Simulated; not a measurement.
`N=C([SiH3])Cl` + H₂O → `N=C(O)Cl` + SiH₄ at 400 K and 1 bar (formal hydrolysis of a C–Si bond).

Gas-phase electronic energies from the program, PBE0-D4/def2-TZVP geometries. CBS: MP2 limit from def2 TZ/QZ plus the TZ coupled-cluster correction, frozen cores. This one scheme is used for every species. Each species was taken in one conformer, which may not be the lowest.

```tsv
species	CCSD(T)/CBS energy (Eh)	H − E (kJ/mol)	S (J/(mol·K))
`N=C([SiH3])Cl`	-843.98946	149.5	346.0
H₂O	-76.37941	69.8	198.6
`N=C(O)Cl`	-628.89533	117.9	301.0
SiH₄	-291.46306	96.9	218.6
```

H − E and S are ideal-gas, rigid-rotor, harmonic terms from PBE0-D4/def2-TZVP, for one conformer and one mirror image of each species. 1 Eh = 2625.50 kJ/mol, R = 8.31446 J/(mol·K).

Q: By hand: ΔE, ΔH, ΔS and ΔG.

A: ΔE = (-628.89533) + (-291.46306) − (-843.98946) − (-76.37941) = 0.01048 Eh = 27.5 kJ/mol. Δ(H − E) = 117.9 + 96.9 − 149.5 − 69.8 = -4.5, so ΔH = 23.0 kJ/mol. ΔS = 301.0 + 218.6 − 346.0 − 198.6 = -25.0 J/(mol·K). ΔG = 23.0 − 400 × (-25.0)/1000 = 33.0 kJ/mol.

Q: By hand: the equilibrium constant, and the temperature at which ΔG would vanish if ΔH and ΔS stayed fixed.

A: log₁₀ K = −ΔG/(RT ln 10) = -4.3. ΔH and −TΔS have one sign here, so there is no such temperature.

TΔS isn't small against ΔH here. A doubt of 5 kJ/mol in ΔE shifts log₁₀ K by 0.7 here. Other conformers and mirror images would add mixing entropy, several J/(mol·K) or more a flexible species. These are equilibria of isolated gas molecules and say nothing of rates. Largest T1 diagnostic: 0.013 (customary marks: 0.02 for closed shells, 0.045 for open ones).

Wall times of runs on species here (3 to 8 atoms): PBE0-D4/def2-TZVP relaxation (4 runs), 0.8 to 54 s each; PBE0-D4/def2-TZVP vibrational analysis (4 runs), 0.8 s to 4.1 min each. They ran on 2 threads of Arm Neoverse V1 or Intel Xeon at 2.5 GHz (where recorded). Some hosts were shared, so the times are rough. The program was a development build.
